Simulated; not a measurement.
Dynamic dipole polarisability and lines of the actinium ion Ac2+, [Rn] 7s1. All-electron calculation, scalar-relativistic Kohn-Sham, LDA (Slater exchange, VWN5 correlation), spin-polarised, spherical densities, finite nucleus; open shells are filled with parallel spins first (spin-orbit coupling, left out, can overturn this in heavy ions); Fermi nuclear charge, rms radius of each element as measured or else 0.836 A^(1/3) + 0.57 fm. Program: a radial shooting solver on a logarithmic mesh with Libxc functionals. Time-dependent linear response with the Hartree and adiabatic LDA kernel, continuum included through the Sternheimer equations, no spin-orbit coupling, so fine structure and intercombination lines are absent. Lines are the poles of the dipole polarisability below minus the highest occupied eigenvalue, found on a grid refined at the orbital gaps; the lowest seven at most are given, and weak or close lines can be missed. The first line takes the name of the lowest orbital gap if no other gap lies below it; otherwise a line is named after a gap within 0.6 % of it, if that gap stands alone.

photon energy (eV)  alpha (bohr^3)
0                            49.90
0.751                        50.97
2.253                        62.12
3.754                        124.2
5.256                       -132.6
6.758                       -24.62
8.259                       -6.852
9.761                       0.5746
11.263                       4.874
12.764                       8.106
14.266                       12.36

Lines (eV, oscillator strength): 4.652 (266.5 nm, 7s-7p), f = 1.16. Higher lines, where found, are left out when the end of the mesh affects them. Those listed give 79 % of the static polarisability (sum of f/w^2). Orbital energy gaps for comparison: 7s-7p 4.612 eV; 7s-8p 10.535 eV; 7s-9p 12.528 eV. At laser wavelengths: 1550 nm 51.11, 1064 nm 52.57, 780 nm 55.18, 532 nm 63.27, 355 nm 101.3, 193 nm -32.70 bohr^3.

Run time: the run behind this needed 13 s of wall time on one thread (processor not recorded).
